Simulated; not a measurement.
Values are calculated unless marked as measured or tabulated.
How relativity changes the ionisation of the bohrium ion Bh2+ ([Rn] 5f14 6d4 7s1) to Bh3+ ([Rn] 5f14 6d4). Spin-unpolarised spherical Kohn-Sham, PBE, point nucleus unless stated (finite: rms radius 5.9733 fm), a radial shooting solver on a logarithmic mesh with Libxc functionals. A level marked "c x" has the speed of light scaled by that factor and shares open shells by 2j + 1; other Dirac levels either fill j = l - 1/2 first or share by 2j + 1.

level,E(Bh2+) (hartree),E(Bh3+) (hartree),IE (eV),HOMO,<r> HOMO (bohr)
non-rel.,-36738.3252,-36737.5501,21.092,7s,3.140
scalar-rel.,-41568.1481,-41567.1546,27.033,6d,1.969
"scalar-rel., finite nucleus",-41478.7987,-41477.8097,26.911,6d,1.968
"Dirac, 2j+1 shares",-41884.2808,-41883.2882,27.010,6d5/2,2.026
"Dirac, low j first",-41884.4544,-41883.4750,26.650,6d3/2,1.923
"Dirac, 2j+1 shares, finite nucleus",-41791.6483,-41790.6601,26.889,6d5/2,2.025
"Dirac, c x 1.25",-39519.8464,-39518.9608,24.098,7s1/2,2.813
"Dirac, c x 1.5",-38533.2046,-38532.3602,22.977,7s1/2,2.923
"Dirac, c x 10",-36773.5999,-36772.8235,21.127,7s1/2,3.135

NIST Atomic Spectra Database: 26.7 eV (semi-empirical). The relativistic part of the total energy of Bh2+ is -5053 hartree (Dirac, 2j+1 shares, finite nucleus), 14 % of the non-relativistic value. Spin polarisation and multiplet splitting of open shells are left out at every level.

Beside tabulated values, note that relativity, absent from the non-relativistic runs, is large for the heavy elements, and spin-unpolarised runs miss the spin-polarisation part of the exchange energy of open shells, and scalar-relativistic runs lack spin-orbit coupling.

Run times: 18 timed runs behind this took 0.13 to 0.21 s of wall time each (median 0.19 s), on one thread (processor not recorded).
